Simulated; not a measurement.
Am LXIX, configuration [Ar] 3d9.

Calculated with a radial shooting solver on a logarithmic mesh with Libxc functionals: Dirac Kohn-Sham, PBE, spin-unpolarised, spherical densities, finite nucleus; open shells fill j = l - 1/2 first; Fermi nuclear charge, rms radius 5.9048 fm.

Energy parts (eV):
total: -709438.44
kinetic: 905654.57
electron-nucleus: -1705227.29
Hartree: 99067.06
exchange-correlation: -8932.77

Orbitals (lengths in bohr, moments of r in powers of bohr):
| orbital | occ. | eigenvalue (eV) | <1/r> |
|---|---|---|---|
| 1s1/2 | 2 | -129786.8 | 129.8 |
| 2s1/2 | 2 | -28237.91 | 33.18 |
| 2p1/2 | 2 | -27478.61 | 33.17 |
| 2p3/2 | 4 | -22952.08 | 23.74 |
| 3s1/2 | 2 | -10319.04 | 12.36 |
| 3p1/2 | 2 | -9984.928 | 12.27 |
| 3p3/2 | 4 | -8870.456 | 9.767 |
| 3d3/2 | 4 | -8366.503 | 9.634 |
| 3d5/2 | 5 | -8138.462 | 9.146 |
| 4s1/2 | 0 | -5218.931 | 6.090 |
| 4p1/2 | 0 | -5072.137 | 6.024 |
| 4p3/2 | 0 | -4666.516 | 5.121 |

The highest occupied level is 3d5/2 at -8138.5 eV. The electron density at the nucleus is 7.8e+06 e/bohr^3. Summed over all electrons, <r^2> = 0.3751 bohr^2, which gives a Langevin (diamagnetic) susceptibility term of -0.297 x 10^-6 cm^3/mol.

Timing: the run behind this needed 0.06 s of wall time on one thread (processor not recorded).
